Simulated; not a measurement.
Computed with an electronic-structure code on PBE0-D4/def2-TZVP structures; ΔE is electronic, products minus reactants. CCSD(T)/CBS adds triple-zeta CCSD(T) − MP2 to the extrapolated MP2 energy (def2 sets, frozen cores). This one scheme is used for every species. Double bonds are as drawn, so ΔE can hold a change between cis and trans. Functionals use def2-TZVPP. Each species was taken in one conformer, which may not be the lowest.

`CB/C=C/[SiH3]` + NH₃ → `N/C=C/[SiH3]` + `BC`  (substitution at a C–B bond)

Task: Is it downhill or uphill in electronic energy at CCSD(T)/CBS, and by how much? (Best estimate.)

Result: The calculation gave: Uphill: ΔE = +57.2 kJ/mol.

Task: What do these levels give: r2SCAN-D4, ωB97M-V, MP2/def2-QZVPP, SCS-MP2/def2-QZVPP, MP2/CBS(def2), CCSD/CBS(def2)? (Estimate.)

Result: The calculation gave: r2SCAN-D4 43.0, ωB97M-V 47.5, MP2/def2-QZVPP 55.0, SCS-MP2/def2-QZVPP 53.3, MP2/CBS(def2) 55.5, CCSD/CBS(def2) 55.7 kJ/mol.

Largest T1 diagnostic among the species: 0.012.

In def2-TZVPP, CCSD(T) changes the Hartree–Fock value by +14.6 kJ/mol (the triples alone add +1.5 kJ/mol) and MP2 changes it by +12.9 kJ/mol. The D4 term adds +4.3 kJ/mol with B3LYP and +2.6 kJ/mol with PBE0; it sums over pairs of atoms, weighted by their polarisabilities, and B3LYP, whose exchange is more repulsive, gets the larger term.

B3LYP here is the variant with VWN-RPA as its local correlation; programs differ in this.

Wall times of runs on species here (4 to 14 atoms): PBE0-D4/def2-TZVPP single point (4 runs), 0.46 to 6 s each; wB97M-V/def2-TZVPP single point (4 runs), 1.9 to 20 s each; PBE0-D4/def2-TZVP relaxation (4 runs), 2.4 to 59 s each; CCSD(T)/def2-TZVPP single point (4 runs), 1.6 s to 5.3 min each. They ran on 2 to 4 threads of various AMD EPYC and Arm Neoverse processors (where recorded). Some hosts were shared, and the program was a development build.
